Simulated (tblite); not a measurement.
C₄H₁₃NSSi.
Atom-mapped SMILES: `[CH3:1][S:2][SiH2:3][NH:4][CH:5]([CH3:6])[CH3:7]` (hydrogens: H8, H9, H10 on C1; H11, H12 on Si3; H13 on N4; H14 on C5; H15, H16, H17 on C6; H18, H19, H20 on C7)

Computed with GFN2-xTB (tblite), gas phase: nudged elastic band of 9 images (0 to 8), spring 0.2 eV/Å², climbing image at the end, force threshold 0.05 eV/Å. The top image wasn't refined or checked by frequencies; at this threshold it can lie a kcal/mol or more above the true saddle point of the method.

The band describes a rotation about C5–N4 (sp3 carbon bound to nitrogen, silicon-bound nitrogen), followed by the dihedral C6–C5–N4–Si3, from the optimised start (151°) to a second optimised geometry at -82°.

Task: How does the energy change from image to image?

Result: 
```csv
image,dihedral (°),E (kcal/mol),C5–N4 (Å),C6···Si3 (Å),largest true force (eV/Å)
0,151,0.00,1.448,4.02,0.01
1,168,0.32,1.450,4.06,0.03
2,-176,1.06,1.453,4.08,0.04
3,-161,1.85,1.455,4.06,0.03
4,-147,2.08,1.453,4.02,0.04
5,-131,1.86,1.452,3.95,0.05
6,-112,1.45,1.452,3.82,0.04
7,-96,1.02,1.452,3.68,0.04
8,-82,0.76,1.451,3.52,0.01
```

Barriers of this band. The top is image 4 at -147°: 2.08 kcal/mol forward and 1.32 kcal/mol back; the end lies 0.76 kcal/mol above the start. The central bond is 0.005 Å longer at the top than at the start.

Task: What rate follows at 350 K for crossing this barrier forward?

Result: Taking the electronic barrier for the free energy of activation (no zero-point or entropy terms, transmission 1), rate = (kT/h)·exp(−ΔE/kT) ≈ 4 × 10^11 s⁻¹, whose inverse is 3 × 10^-12 s. An error of 1 kcal/mol in the barrier changes this by a factor of 4, and the method and the loose band can each miss by that much or more. The barrier is only 3.0 kT, where transition-state theory is rough.

Task: How would the two end points share their population at 350 K, from these energies alone?

Result: exp(−ΔE/kT) with ΔE = 0.033 eV gives 0.33 for the higher one (end) against 1 for the lower, without vibrational, rotational or degeneracy terms. GFN2-xTB can put conformers this close in the wrong order.

What follows is the cost of the whole band run. Time: 3.0 s; peak memory 0.19 GiB. Hardware: one thread, Intel Xeon 6975P-C (x86_64), no GPU, on a shared host.
